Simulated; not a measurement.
Values are calculated unless marked as measured or tabulated.
Cr+, 23 electrons, occupied as [Ar] 3d4 4f1 (not the ground configuration). Code: a radial shooting solver on a logarithmic mesh with Libxc functionals. Model: Dirac Kohn-Sham, SOGGA, spin-unpolarised, spherical densities, finite nucleus; open shells fill j = l - 1/2 first; Fermi nuclear charge, rms radius 3.6452 fm.

Unscreened Slater integrals over Kohn-Sham orbitals (hartree). Large and small components are both included. Empty in this configuration: 3d5/2.

| integral | value |
|---|---|
| F0(4f5/2,4f5/2) | 0.10185 |
| F2(4f5/2,4f5/2) | 0.057553 |
| F4(4f5/2,4f5/2) | 0.038680 |
| F0(4f5/2,3d3/2) | 0.12645 |
| F2(4f5/2,3d3/2) | 0.0059391 |
| G1(4f5/2,3d3/2) | 0.00087707 |
| G3(4f5/2,3d3/2) | 0.00049223 |
| F0(4f5/2,3p3/2) | 0.12649 |
| F2(4f5/2,3p3/2) | 0.0034303 |
| G2(4f5/2,3p3/2) | 0.00010738 |
| G4(4f5/2,3p3/2) | 6.8396e-05 |
| F0(4f5/2,3p1/2) | 0.12649 |
| G2(4f5/2,3p1/2) | 0.00010291 |
| F0(4f5/2,3d5/2) | 0.12645 |
| F2(4f5/2,3d5/2) | 0.0059778 |
| F4(4f5/2,3d5/2) | 0.0011518 |
| G1(4f5/2,3d5/2) | 0.00088948 |
| G3(4f5/2,3d5/2) | 0.00049925 |
| G5(4f5/2,3d5/2) | 0.00033941 |
| F0(3d3/2,3d3/2) | 0.75787 |
| F2(3d3/2,3d3/2) | 0.34633 |
| F0(3d3/2,3p3/2) | 0.83748 |
| F2(3d3/2,3p3/2) | 0.39173 |
| G1(3d3/2,3p3/2) | 0.48745 |
| G3(3d3/2,3p3/2) | 0.29321 |
| F0(3d3/2,3p1/2) | 0.84077 |
| G1(3d3/2,3p1/2) | 0.48925 |
| F0(3d3/2,3d5/2) | 0.75658 |
| F2(3d3/2,3d5/2) | 0.34575 |
| G2(3d3/2,3d5/2) | 0.34556 |
| G4(3d3/2,3d5/2) | 0.21416 |
| F0(3p3/2,3p3/2) | 0.94199 |
| F2(3p3/2,3p3/2) | 0.47122 |
| F0(3p3/2,3p1/2) | 0.94625 |
| G2(3p3/2,3p1/2) | 0.47304 |
| F0(3p3/2,3d5/2) | 0.83586 |
| F2(3p3/2,3d5/2) | 0.39088 |
| G1(3p3/2,3d5/2) | 0.48651 |
| G3(3p3/2,3d5/2) | 0.29261 |
| F0(3p1/2,3p1/2) | 0.95057 |
| F0(3p1/2,3d5/2) | 0.83913 |
| G3(3p1/2,3d5/2) | 0.29333 |
| F0(3d5/2,3d5/2) | 0.75529 |
| F2(3d5/2,3d5/2) | 0.34517 |
| F4(3d5/2,3d5/2) | 0.21391 |

Cost: the run behind this took 0.11 s on one thread (processor not recorded).
